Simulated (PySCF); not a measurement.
# Two-dimensional NMR puzzle

Compound of formula C$_{3}$H$_{9}$O$_{2}$PSi$_{2}$. Correlations simulated from computed shifts and the bond graph:

HSQC (one-bond C–H):
```tsv
δH	δC
2.31	23.4
```

COSY cross peaks (H two or three bonds apart, from the bond graph; peaks can be absent where the dihedral angle is near 90°):
```tsv
δH	δH
4.31	3.99
4.31	0.78
```

HMBC (two and three bonds, from the bond graph):
```tsv
δH	δC
4.31	254.6
3.99	254.6, 214.1
2.31	254.6, 214.1
```

Carbons without hydrogens: δ 254.6, 214.1.

PySCF 2.14.0 with density-fitted response routines calculation with GFN2-xTB structure and GIAO PBE0/pcSseg-1 shieldings; one computed conformer, non-relativistic Hamiltonian, rapidly exchanging positions averaged, gas phase.

Referencing at the same level of theory: ¹H (σ = 31.72 ppm) and ¹³C (σ = 186.93 ppm) vs TMS.

Exchangeable hydrogens are left out of these lists.

Assemble the structure.

## Answers

`InChI=1S/C3H9O2PSi2/c1-2(4)3(5)7-8-6/h6-8H2,1H3`.

Structure with atom numbers: `[CH3:1][C:2](=[O:3])[C:4](=[O:5])[SiH2:6][SiH2:7][PH2:8]` (H(Xn): hydrogen on atom n).

- δC 254.6 is C4, a carbonyl carbon.
- δC 214.1 is C2, a ketone carbonyl carbon.
- δC 23.4 is C1, a methyl carbon α to a carbonyl (δH 2.31).
- HMBC from δH 4.31 reaches the proton-free carbon C4.
- HMBC from δH 3.99 reaches the proton-free carbons C4, C2.
- HMBC from δH 2.31 reaches the proton-free carbons C4, C2.
- COSY links 4.31–3.99, 4.31–0.78.

The data come from this structure; uniqueness wasn't tested.

Shifts are as computed. Against solution values, carbons near 30 ppm lie about +3 ppm off and those near 130 ppm about +5 ppm. Of 1211 compounds with measured shifts, 218 miss one by over three times the rms of a fit or turn the order of signals round; such compounds aren't used in these exercises.

Run time: the PBE0/pcSseg-1 NMR shielding run behind this (17 atoms in its input) needed 48 s on one thread of Arm Neoverse V1, with a peak memory of 0.92 GiB. The host was shared, so the time is rough.
